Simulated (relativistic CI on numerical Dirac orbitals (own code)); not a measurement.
# Inner-shell lines of Eu39+

Method of calculation: Dirac-Coulomb-Breit CI, orbitals from a KLI potential per configuration, model QED, valence Slater integrals scaled by 0.9 (own radial code, finite nucleus).

Configuration list (outside the closed core 2s2 2p6 3s2 3p6): 1s2 3d6, 1s 3d6 4p. Levels of other configurations are missing.

The table holds the strongest lines. The upper levels have an inner-shell vacancy. Auger decay, open to those above the ionisation limit, is not computed, and radiative decays to configurations outside the model are missing too. Absolute energies can be off by a few tenths of a per cent, and at this charge the scaling can make term splittings too narrow, so close lines can change order. LS names give the leading component, which can be well under half, for lower levels too. Brackets number the levels in order of energy.

| E (eV) | Upper | Lower | A (s⁻¹) | gA (s⁻¹) |
| --- | --- | --- | --- | --- |
| 48813.4 | 1s 3d6 4p 3I°_7 [58] | 1s2 3d6 3H_6 [7] | 3.51e+14 | 5.26e+15 |
| 48815.9 | 1s 3d6 4p 3K°_7 [121] | 1s2 3d6 1I_6 [21] | 3.55e+14 | 5.33e+15 |
| 48816.2 | 1s 3d6 4p 3H°_6 [116] | 1s2 3d6 3H_5 [19] | 3.22e+14 | 4.18e+15 |
| 48867.4 | 1s 3d6 4p 5F°_5 [90] | 1s2 3d6 5D_4 [1] | 7.36e+14 | 8.09e+15 |
| 48868.1 | 1s 3d6 4p 3D°_3 [103] | 1s2 3d6 3P_2 [2] | 5.66e+14 | 3.96e+15 |
| 48868.2 | 1s 3d6 4p 3F°_4 [93] | 1s2 3d6 5D_4 [1] | 6.19e+14 | 5.57e+15 |
| 48869.5 | 1s 3d6 4p 3I°_7 [179] | 1s2 3d6 3H_6 [7] | 7.22e+14 | 1.08e+16 |
| 48869.9 | 1s 3d6 4p 5F°_5 [160] | 1s2 3d6 5D_4 [5] | 7.13e+14 | 7.84e+15 |
| 48869.9 | 1s 3d6 4p 3G°_4 [161] | 1s2 3d6 5D_4 [5] | 5.93e+14 | 5.33e+15 |
| 48870.3 | 1s 3d6 4p 3H°_6 [183] | 1s2 3d6 3G_5 [8] | 4.91e+14 | 6.39e+15 |
| 48870.8 | 1s 3d6 4p 3G°_5 [230] | 1s2 3d6 3G_4 [13] | 7.08e+14 | 7.79e+15 |
| 48871.0 | 1s 3d6 4p 3G°_4 [244] | 1s2 3d6 3F_3 [15] | 5.63e+14 | 5.06e+15 |
| 48871.4 | 1s 3d6 4p 3G°_4 [207] | 1s2 3d6 3G_3 [10] | 6.16e+14 | 5.54e+15 |
| 48871.4 | 1s 3d6 4p 3F°_4 [278] | 1s2 3d6 3H_4 [18] | 4.82e+14 | 4.34e+15 |
| 48871.6 | 1s 3d6 4p 3H°_6 [187] | 1s2 3d6 3H_6 [7] | 6.74e+14 | 8.76e+15 |
| 48871.9 | 1s 3d6 4p 3H°_6 [289] | 1s2 3d6 3H_5 [19] | 6.84e+14 | 8.90e+15 |
| 48872.1 | 1s 3d6 4p 3G°_4 [292] | 1s2 3d6 3D_3 [20] | 4.58e+14 | 4.13e+15 |
| 48872.2 | 1s 3d6 4p 1K°_7 [301] | 1s2 3d6 1I_6 [21] | 7.25e+14 | 1.09e+16 |
| 48872.5 | 1s 3d6 4p 3G°_5 [282] | 1s2 3d6 3H_4 [18] | 5.12e+14 | 5.63e+15 |
| 48872.7 | 1s 3d6 4p 3G°_5 [346] | 1s2 3d6 3F_4 [27] | 7.37e+14 | 8.11e+15 |
| 48872.9 | 1s 3d6 4p 3G°_5 [294] | 1s2 3d6 3H_5 [19] | 5.58e+14 | 6.14e+15 |
| 48873.2 | 1s 3d6 4p 1G°_4 [327] | 1s2 3d6 1G_4 [24] | 6.95e+14 | 6.25e+15 |
| 48873.2 | 1s 3d6 4p 3G°_3 [283] | 1s2 3d6 3H_4 [18] | 6.02e+14 | 4.21e+15 |
| 48873.3 | 1s 3d6 4p 1H°_5 [329] | 1s2 3d6 1G_4 [24] | 6.47e+14 | 7.11e+15 |
| 48873.6 | 1s 3d6 4p 3D°_3 [299] | 1s2 3d6 3D_3 [20] | 6.05e+14 | 4.23e+15 |
| 48873.7 | 1s 3d6 4p 3G°_3 [343] | 1s2 3d6 3F_2 [26] | 6.45e+14 | 4.52e+15 |
| 48873.8 | 1s 3d6 4p 1H°_5 [306] | 1s2 3d6 1I_6 [21] | 4.48e+14 | 4.93e+15 |
| 48873.9 | 1s 3d6 4p 3H°_4 [315] | 1s2 3d6 3G_3 [22] | 4.33e+14 | 3.90e+15 |
| 48874.1 | 1s 3d6 4p 1I°_6 [308] | 1s2 3d6 1I_6 [21] | 5.55e+14 | 7.22e+15 |
| 48874.5 | 1s 3d6 4p 3D°_3 [351] | 1s2 3d6 3F_4 [27] | 5.73e+14 | 4.01e+15 |
| 48874.5 | 1s 3d6 4p 1F°_3 [367] | 1s2 3d6 1D_2 [29] | 5.52e+14 | 3.86e+15 |
| 48874.6 | 1s 3d6 4p 1G°_4 [371] | 1s2 3d6 1G_4 [30] | 4.80e+14 | 4.32e+15 |
| 48874.6 | 1s 3d6 4p 3F°_4 [352] | 1s2 3d6 3F_4 [27] | 6.97e+14 | 6.27e+15 |
| 48874.7 | 1s 3d6 4p 1H°_5 [372] | 1s2 3d6 1G_4 [30] | 6.23e+14 | 6.86e+15 |
| 48876.1 | 1s 3d6 4p 3G°_4 [389] | 1s2 3d6 3F_3 [32] | 5.98e+14 | 5.38e+15 |

The calculation behind this took 0.98 s on one thread (processor not recorded).
